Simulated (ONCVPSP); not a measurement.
## barium (Ba): ONCV pseudisation with PBE, non-relativistic reference atom.

```
Element                 : Ba (Z = 56)
Generator               : ONCVPSP 4.0.1
Type                    : optimised norm-conserving Vanderbilt (ONCV)
Functional              : PBE
Relativity              : non-relativistic
Frozen core             : [Xe]
Valence charge          : 2
Reference configuration : 6s1 6p1
Partial waves           : 6s: rc 3.15 bohr, ncon 4, nbas 8, qcut 2.2 1/bohr, 2 projectors, debl 0.5 Ha; 6p: rc 3.85 bohr, ncon 5, nbas 8, qcut 2.4 1/bohr, 2 projectors, debl 2.9 Ha; d scattering state at 0.22 Ha: rc 3.80 bohr, ncon 4, nbas 8, qcut 2.7 1/bohr, 2 projectors, debl 4 Ha
Local potential         : polynomial inside 2.55 bohr (lpopt 4, dvloc0 6 Ha)
Core correction         : Teter function, fcfact 4.5, rcfact 1.45
```

All-electron outer shells of the reference configuration (PBE, non-relativistic, ld1.x):

| shell | level (eV) | outermost node (bohr) | outermost maximum (bohr) |
| --- | --- | --- | --- |
| 5p | -19.91 | 0.87 | 1.69 |
| 6s | -3.62 | 2.04 | 4.26 |
| 6p | -1.78 | 2.36 | 5.34 |

(1) Does the generator finish with these settings?

Results:

(1) No. ONCVPSP 4.0.1 stopped with "optimize: ERROR ps0norm > uunorm, code will stop": the continuity conditions at rc already need more norm inside rc than the all-electron wave has, so norm conservation cannot be met. It happened in the s channel.

Timing: the ONCVPSP run behind this lasted 0.57 s of wall time on one thread (processor not recorded).
